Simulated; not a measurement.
Reactions of `[CH3][Al]([CH3])[SeH]`.

Isolated molecules relaxed with PBE0-D4/def2-TZVP; ΔE leaves out vibrations. CCSD(T)/CBS is the MP2 limit (def2-TZVPP, def2-QZVPP) plus CCSD(T) − MP2 in def2-TZVPP, frozen cores. This one scheme is used for every species. DFT in def2-TZVPP. B3LYP here is the variant with VWN-RPA as its local correlation; programs differ in this. For Se outer-core shells are correlated without core-valence functions, which leaves a few kJ/mol of doubt a bond. Scalar relativity is left out up to krypton. Each species was taken in one conformer, which may not be the lowest.

```csv
reaction,B3LYP-D4 (kcal/mol)
`[CH3][Al]([CH3])[SeH]` + boron trichloride → `ClB(Cl)[SeH]` + `[CH3][Al]([CH3])[Cl]`,-7.9
`[CH3][Al]([CH3])[SeH]` + H₂O → `[CH3][Al]([OH])[SeH]` + CH₄,-34.9
`[CH3][Al]([CH3])[SeH]` + `B[SiH2]N=C` → `C=[N][Al]([CH3])[SeH]` + `B[SiH2]C`,-8.4
`[CH3][Al]([CH3])[SeH]` + `C1=NC1` → `[SeH]C1=NC1` + `[CH3][AlH][CH3]`,35.0
`[CH3][Al]([CH3])[SeH]` + `FCO[SiH3]` → `FCO[SiH2][SeH]` + `[CH3][AlH][CH3]`,14.7
`[CH3][Al]([CH3])[SeH]` + H–F → `[CH3][Al]([CH3])[F]` + H₂Se,-16.9
`[CH3][Al]([CH3])[SeH]` + `C#CCC#N` → `[CH3][Al]([CH3])[C]#N` + `C#CC[SeH]`,17.2
`[CH3][Al]([CH3])[SeH]` + `BOCO` → `OCOB[SeH]` + `[CH3][AlH][CH3]`,17.3
`[CH3][Al]([CH3])[SeH]` + `C=N` → `C=[N][Al]([CH3])[SeH]` + CH₄,-20.0
`[CH3][Al]([CH3])[SeH]` → `C[CH2][AlH][SeH]`,14.6
```

**Question.** Give the CCSD(T)/CBS values in the same order. (An estimate is asked.)

**Answer.** The calculation gave: -8.2, -33.4, -7.7, 38.1, 15.2, -14.5, 17.8, 17.8, -17.9, 14.7 kcal/mol.

Largest T1 diagnostic: 0.013, for `BOCO`.

Wall times of runs on species here (2 to 11 atoms): PBE0-D4/def2-TZVPP single point (25 runs), 0.15 to 5 s each; CCSD(T)/def2-QZVPP single point (6 runs), 0.75 to 50 s each; PBE0-D4/def2-TZVP relaxation (25 runs), 0.76 s to 2.2 min each; PBE0-D4/def2-TZVP vibrational analysis (22 runs), 0.8 s to 3.2 min each. They ran on 2 to 4 threads of various AMD EPYC, Arm Neoverse and Intel Xeon processors (where recorded). Some hosts were shared, so the times are rough. The program was a development build.
